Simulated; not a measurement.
A geometry optimisation was started from the structure below. Cl4HSi2 (intended: SMILES Cl[Si](Cl)[SiH](Cl)Cl), all coordinates scaled by 0.88.

```xyz
7

Cl     1.8835    -1.5566    -0.4414
Si     1.1491    -0.1546     0.4007
Cl     2.1269     1.2708    -0.0718
Si    -0.8218     0.0526    -0.0624
Cl    -1.6706    -1.2803     0.7580
Cl    -1.3446     1.5914     0.6692
H     -1.3225     0.0767    -1.2522
```
Charge 0, spin multiplicity 2.

Question: What does the optimisation end at, by PBE/def2-TZVP, unrestricted as run?

Answer: After 10 energy evaluations the energy has fallen by 136.5 kcal/mol and the intended bonds are there. The end point (Cs): minimum.

Final geometry:
Bond lengths (Å): Cl1–Si2 2.076, Si2–Cl3 2.076, Si2–Si4 2.377, Si4–Cl5 2.060, Si4–Cl6 2.060, Si4–H7 1.492; angles (°): Cl1–Si2–Cl3 109.0, Cl1–Si2–Si4 107.9, Cl3–Si2–Si4 107.9, Si2–Si4–Cl5 107.5, Si2–Si4–Cl6 107.5, Si2–Si4–H7 115.1, Cl5–Si4–Cl6 110.4, Cl5–Si4–H7 108.1, Cl6–Si4–H7 108.1.

At the end point <S²> = 0.75. Bonds are judged by distance (1.2 times the sum of covalent radii, 1.32 for bridging hydrogen, 1.5 where pieces are held stiffly; atoms across a flat four-ring of two O, N, S or halogen bridges, and doubly bridged s-block atoms, are not joined).
